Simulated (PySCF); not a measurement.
Species: C₄H₁₁GeN.
SMILES with atom numbers: `[GeH3:1][NH:2][CH:3]1[CH2:4][CH2:5][CH2:6]1` (hydrogens: H7, H8, H9 on Ge1; H10 on N2; H11 on C3; H12, H13 on C4; H14, H15 on C5; H16, H17 on C6)

The closed-shell SCF was solved with PySCF and density fitting under several settings on one GFN2-xTB geometry (grid level 2 and gas phase unless stated).

```tsv
settings	basis functions	SCF cycles	E (Eh)	HOMO (eV)	LUMO (eV)	dipole (D)
PBE0/pcSseg-1	181	11	-2289.9961	-6.48	0.95	0.84
CAM-B3LYP/def2-SVPD	226	10	-2290.3586	-7.90	1.09	0.81
OPBE/STO-3G, damping 0.1 at the start, DIIS from the seventh cycle, start guess atom	54	20	-2264.9501	-1.41	5.86	0.74
OPBE/6-311G**	200	13	-2291.2783	-5.02	0.20	0.85
HF/def2-SVPD	226	10	-2287.2466	-9.82	2.27	0.84
BP86/cc-pVDZ, start guess sap, energy threshold 1e-11 Eh	152	21	-2290.9894	-5.04	0.24	0.82
```

Question: Estimate the row for these settings: PBE0/def2-SVP, IEF-PCM water, level shift 0.3 Eh.

Answer: 
```json
{"settings": "PBE0/def2-SVP, IEF-PCM water, level shift 0.3 Eh", "basis functions": "157", "SCF cycles": "13", "E (Eh)": "-2289.8329", "HOMO (eV)": "-6.34", "LUMO (eV)": "1.23", "dipole (D)": "1.15"}
```

Question: Over all rows, what range does the HOMO–LUMO gap span?

Answer: From 5.22 eV (OPBE/6-311G**) to 12.09 eV (HF/def2-SVPD). The functional of the narrowest has no exact exchange, that of the widest 100 % exact exchange.

Question: Compare two rows with the functional OPBE: OPBE/6-311G** and OPBE/STO-3G, damping 0.1 at the start, DIIS from the seventh cycle, start guess atom. Which energy is lower, and by how much?

Answer: OPBE/6-311G** (200 functions) lies 26.3282 Eh or 16521 kcal/mol below OPBE/STO-3G, damping 0.1 at the start, DIIS from the seventh cycle, start guess atom (54 functions).

Cycle counts include a coarse-grid stage where the run had one. All basis functions are spherical, in the Pople sets too. Geometry: GFN2-xTB, one conformer.

Conformer computed: `[GeH3:1][NH:2][CH:3]1[CH2:4][CH2:5][CH2:6]1`: Ge1–N2–C3–C4 -158°.

Wall-clock times with 17 atoms in the input: OPBE/STO-3G indirect spin-spin coupling, 12 s; HF/def2-SVPD NMR shielding, 16 s; PBE0/def2-SVP indirect spin-spin coupling, 35 s; PBE0/pcSseg-1 NMR shielding, 38 s; OPBE/6-311G** indirect spin-spin coupling, 40 s; BP86/cc-pVDZ indirect spin-spin coupling, 45 s; TDDFT CAM-B3LYP/def2-SVPD, 46 s. They ran on one thread of various Arm Neoverse and Intel Xeon processors. The times give a sense of scale, and aren't a controlled comparison. The hosts were shared with other jobs, which can slow a run.
